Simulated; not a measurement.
Question: Isoelectronic series with 5 electrons, all held in the configuration [He] 2s2 2p1, which need not be the ground one along the series. All-electron calculation, scalar-relativistic Kohn-Sham, r2SCAN, spin-polarised, spherical densities, finite nucleus; open shells are filled with parallel spins first (spin-orbit coupling, left out, can overturn this in heavy ions); meta-GGA in the generalised Kohn-Sham scheme; Fermi nuclear charge, rms radius of each element as measured or else 0.836 A^(1/3) + 0.57 fm. Program: a radial shooting solver on a logarithmic mesh with Libxc functionals. Total energies (hartree) and orbital eigenvalues (eV):

| ion | E (hartree) | 2p up | 2s down | 2s up | 1s down |
|---|---|---|---|---|---|
| B | -24.62923 | -4.0290 | -8.8406 | -10.5173 | -183.4956 |
| Ne5+ | -116.11653 | -142.4657 | -159.1996 | -164.4306 | -1000.885 |
| P10+ | -276.90881 | -452.5959 | -481.8929 | -490.4735 | -2504.934 |
| Ca15+ | -507.64849 | -934.1350 | -977.8245 | -989.7630 | -4700.606 |
| Mn20+ | -809.30598 | -1588.097 | -1649.665 | -1664.995 | -7597.050 |
| Zn25+ | -1183.17502 | -2415.985 | -2501.140 | -2519.909 | -11206.69 |
| Zr35+ | -2154.50276 | -4601.646 | -4763.435 | -4789.276 | -20632.90 |
| Rh40+ | -2756.44421 | -5964.511 | -6187.610 | -6217.108 | -26493.02 |
| Sn45+ | -3439.67473 | -7511.495 | -7818.482 | -7851.734 | -33154.60 |
| Cs50+ | -4207.7104 | -9246.214 | -9666.734 | -9703.852 | -40651.98 |
| Nd55+ | -5064.7426 | -11172.74 | -11745.19 | -11786.30 | -49026.21 |
| Tb60+ | -6015.7372 | -13295.61 | -14069.18 | -14114.43 | -58325.96 |
| Yb65+ | -7066.5782 | -15619.86 | -16657.09 | -16706.64 | -68608.87 |
| Re70+ | -8224.5164 | -18151.05 | -19531.44 | -19585.49 | -79946.42 |
| Hg75+ | -9498.0285 | -20895.30 | -22719.23 | -22777.99 | -92421.77 |
| At80+ | -10897.5841 | -23859.31 | -26253.82 | -26317.54 | -106137.9 |
| Th85+ | -12435.3389 | -27050.42 | -30175.25 | -30244.19 | -121213.5 |

Estimate the row of Br30+.

Answer: E (hartree) -1630.89775; 2p up -3419.722; 2s down -3537.060; 2s up -3559.329; 1s down -15545.41.

Cost: 18 timed runs behind this took 0.09 to 0.15 s of wall time each (median 0.09 s), on one thread (processor not recorded).
